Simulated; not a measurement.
A set of 12 reactions (group exchange), with CCSD(T)/CBS values in kJ/mol:

```json
{"reaction": "`C#C[SiH](Cl)OC` + SiH₄ → `C#C[SiH]([SiH3])Cl` + CH₃OH", "ΔE": "113.1"}
{"reaction": "`B[SiH2]O[SiH2]F` + `O[SiH2][SiH3]` → `O[SiH2][SiH2][SiH2]F` + `B[SiH2]O`", "ΔE": "132.5"}
{"reaction": "`CCNCN` + `C=C[SiH2]O` → `C=C[SiH](C)O` + `CNCN`", "ΔE": "-46.1"}
{"reaction": "`C[SiH]([AlH2])N[SiH3]` + `[SbH3]` → `C[SiH]([AlH2])[SbH2]` + `N[SiH3]`", "ΔE": "4.5"}
{"reaction": "`[CH3][AlH][BH]O` + `CC` → `CC[BH][AlH][CH3]` + H₂O", "ΔE": "134.0"}
{"reaction": "`NB(S)Br` + CH₄ → `CB(S)Br` + NH₃", "ΔE": "103.0"}
{"reaction": "`FC1CC1` + SiH₄ → `[SiH3]C1CC1` + H–F", "ΔE": "-89.5"}
{"reaction": "`[SiH3]C#CS[SiH3]` + `[SnH4]` → `[SiH3][SnH3]` + `C#CS[SiH3]`", "ΔE": "10.6"}
{"reaction": "`CCC(C)CC` + `OB(O)O[SiH3]` → `C[SiH2]OB(O)O` + `CCC(C)C`", "ΔE": "-55.1"}
{"reaction": "`F[SiH2]C[TeH]` + `C[SiH2]N` → `C[SiH](N)[TeH]` + `C[SiH2]F`", "ΔE": "-103.9"}
{"reaction": "`CC(F)BF` + `COBO` → `OBOBF` + `CC(C)F`", "ΔE": "-204.3"}
{"reaction": "`F[CH2][SnH2][SiH3]` + BH₃ → `[BH2][SnH2][CH2]F` + SiH₄", "ΔE": "34.3"}
```

Isolated molecules relaxed with PBE0-D4/def2-TZVP; ΔE leaves out vibrations. CCSD(T)/CBS adds triple-zeta CCSD(T) − MP2 to the extrapolated MP2 energy (def2 sets, frozen cores). This one scheme is used for every species. DFT in def2-TZVPP. B3LYP here is the variant with VWN-RPA as its local correlation; programs differ in this. Elements past krypton have def2 core potentials. For Br, Sb, Sn, Te outer-core shells are correlated without core-valence functions, which leaves a few kJ/mol of doubt a bond. Scalar relativity is left out up to krypton. One conformer a species, not always the lowest. Close contacts that the SMILES don't draw, and that count in the energies: H···Al 2.00 Å in `C[SiH]([AlH2])N[SiH3]`.

Question: Give the mean, mean absolute and largest difference (level minus CCSD(T)/CBS, kJ/mol) for: PBE-D4, PBE0-D4, B3LYP-D4, B2PLYP, PBE, r2SCAN, PBE0, B3LYP, MP2/def2-TZVPP, CCSD/def2-TZVPP, HF/def2-QZVPP, MP2/def2-QZVPP, HF/CBS(def2), MP2/CBS(def2). (An estimate is asked.)

Answer: The calculation gave: 
| level | mean | mean absolute | largest |
| --- | --- | --- | --- |
| PBE-D4 | -3.2 | 8.6 | -26.9 |
| PBE0-D4 | -2.4 | 6.3 | -17.8 |
| B3LYP-D4 | 4.0 | 5.1 | 18.3 |
| B2PLYP | 4.6 | 5.5 | 16.4 |
| PBE | -2.6 | 9.7 | -26.3 |
| r2SCAN | 0.8 | 5.4 | 18.8 |
| PBE0 | -1.7 | 7.2 | -17.2 |
| B3LYP | 5.1 | 6.5 | 28.4 |
| MP2/def2-TZVPP | 1.5 | 4.2 | 10.2 |
| CCSD/def2-TZVPP | 3.9 | 4.6 | 13.0 |
| HF/def2-QZVPP | 12.0 | 13.5 | 32.6 |
| MP2/def2-QZVPP | -0.1 | 4.3 | -12.2 |
| HF/CBS(def2) | 12.0 | 13.6 | 32.5 |
| MP2/CBS(def2) | -1.5 | 4.9 | -14.8 |

The largest T1 diagnostic in the set is 0.014, for `[SbH3]` (customary mark 0.02).

CCSD(T)/CBS is a level of theory with its own doubt, and the functionals carry their triple-zeta basis error, so these figures describe this set and don't rank the functionals.

Wall times of runs on species here (2 to 20 atoms): PBE-D4/def2-TZVPP single point (46 runs), 0.2 to 20 s each on 2 to 4 threads, plus one NVIDIA H100 GPU for 5 of the runs; PBE0-D4/def2-TZVPP single point (46 runs), 0.15 to 21 s each on 2 to 4 threads, plus one NVIDIA H100 GPU for 5 of the runs; CCSD(T)/def2-QZVPP single point (13 runs), 0.75 s to 4.8 min each on 2 to 4 threads, plus one NVIDIA H100 GPU for 3 of the runs; MP2/def2-QZVPP single point (33 runs), 4.5 to 46 s each on 2 to 4 threads, plus one NVIDIA H100 GPU for 5 of the runs; CCSD(T)/def2-TZVPP single point (46 runs), 0.25 s to 19 min each on 2 to 4 threads, plus one NVIDIA H100 GPU for 9 of the runs; PBE0-D4/def2-TZVP vibrational analysis (30 runs), 0.8 s to 5.1 min each on 2 to 4 threads, plus one NVIDIA H100 GPU for one of the runs. They ran on various AMD EPYC and Arm Neoverse processors (where recorded). Some hosts and some GPUs were shared with other jobs. The program was a development build.
